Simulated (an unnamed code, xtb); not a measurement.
Molecule: B₂H₆ (charge -2, singlet). It need not be the lowest isomer of its formula. SMILES: [BH3-][BH3-]

Atoms: B1, H2, H3, H4, B5, H6, H7, H8. Bonds: B1-H2, B1-H3, B1-H4, B1-B5, B5-H6, B5-H7, B5-H8.

Optimised bond lengths (Å) and angles (degrees) at several levels: GFN-FF with xtb; PBE/def2-TZVP with the unnamed code; MP2/def2-TZVP with the unnamed code. The dianion is computed in isolation, with no counter-ions or solvent, and may be unbound against electron loss. def2-TZVP has no diffuse functions and keeps the extra electrons on the molecule, so the PBE and MP2 geometries are those of this basis-confined state.

```tsv
coordinate	GFN-FF	PBE/def2-TZVP	MP2/def2-TZVP
B1-H2	1.241	1.273	1.262
B1-B5	1.882	1.816	1.815
H2-B1-H3	106.9	105.4	105.6
H2-B1-B5	111.9	113.3	113.1
B1-B5-H6	111.9	113.3	113.1
```
